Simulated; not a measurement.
Reaction (formal exchange of groups at a B–C bond): `B/C=C(\C)O` + `BO[SiH2]Br` → `BO[SiH2]B` + `C/C(O)=C/Br`

Calculated with an electronic-structure code (gas phase, PBE0-D4/def2-TZVP geometries, no zero-point term in ΔE). CBS: MP2 limit from def2 TZ/QZ plus the TZ coupled-cluster correction, frozen cores. Double bonds are as drawn, so ΔE can hold a change between cis and trans. Functionals use def2-TZVPP. For Br outer-core shells are correlated without core-valence functions, which leaves a few kJ/mol of doubt a bond. Scalar relativity is left out up to krypton. One conformer a species, not always the lowest.

`B/C=C(\C)O`:

Z-matrix (Å, degrees):
```
C
C 1 1.488
H 1 1.095 2 110.0
H 1 1.095 2 110.0 3 118.5
H 1 1.086 2 111.4 3 -120.8
C 2 1.355 1 126.9 3 121.1
O 2 1.345 1 114.7 3 -59.0
B 6 1.506 2 124.9 1 -0.1
H 6 1.088 2 114.2 1 179.9
H 7 0.962 2 110.2 1 0.1
H 8 1.198 6 120.3 2 179.9
H 8 1.200 6 122.0 2 -0.1
```

`BO[SiH2]Br`:

Cartesian coordinates in Å:
```
B 1.539 -0.320 0.241
O 0.562 0.488 -0.233
Si -1.075 0.390 -0.086
Br -1.912 -0.578 -1.885
H 1.252 -1.275 0.913
H 2.672 -0.042 -0.025
H -1.439 -0.431 1.089
H -1.599 1.767 -0.015
```

`BO[SiH2]B`:

```xyz
10

B     0.225    0.554    2.084
O    -0.427    0.506    0.910
Si   -0.388   -0.583   -0.349
B     0.153    0.248   -2.087
H     1.010   -0.312    2.375
H     0.002    1.476    2.818
H     0.550   -1.693   -0.006
H    -1.760   -1.150   -0.473
H     0.173   -0.441   -3.066
H     0.463    1.395   -2.206
```

`C/C(O)=C/Br`:

Z-matrix (Å, degrees):
```
C
C 1 1.486
H 1 1.089 2 111.2
H 1 1.093 2 109.9 3 -120.9
H 1 1.093 2 109.9 3 120.9
O 2 1.344 1 112.8 3 179.9
C 2 1.333 1 122.9 3 -0.1
H 6 0.969 2 108.4 1 180.0
Br 7 1.885 2 120.9 1 -180.0
H 7 1.077 2 123.9 1 -0.0
```

| level | ΔE (eV) |
| --- | --- |
| PBE | 2.13 |
| SCS-MP2/def2-TZVPP | 2.19 |
| HF/def2-QZVPP | 2.31 |
| MP2/CBS(def2) | 2.31 |

**Question.** What does CCSD(T)/CBS give? (Best estimate.)

**Answer.** Computed: +2.20 eV. The listed levels differ from it by -0.07, -0.01, 0.11, 0.11 eV.

Largest T1 diagnostic among the species: 0.013.

In def2-TZVPP, CCSD(T) changes the Hartree–Fock value by −0.16 eV (the triples alone add −0.00 eV) and MP2 changes it by −0.04 eV. From PBE to PBE0 (25 % exact exchange), in def2-TZVPP and without D4, ΔE moves by +0.05 eV.

CCSD(T)/CBS has its own doubt, a few kJ/mol and more with outer-core shells, so smaller differences from it don't rank the levels.

Wall-clock times of runs on species here (8 to 12 atoms): PBE0-D4/def2-TZVPP single point (4 runs), 0.85 to 3.4 s each; MP2/def2-QZVPP single point (4 runs), 7 to 29 s each; PBE0-D4/def2-TZVP relaxation (4 runs), 7 to 35 s each; CCSD(T)/def2-TZVPP single point (4 runs), 35 s to 4.5 min each; PBE0-D4/def2-TZVP vibrational analysis (3 runs), 89 s to 3.1 min each. They ran on 2 to 4 threads of various AMD EPYC and Arm Neoverse processors. The hosts were shared, and the program was a development build.
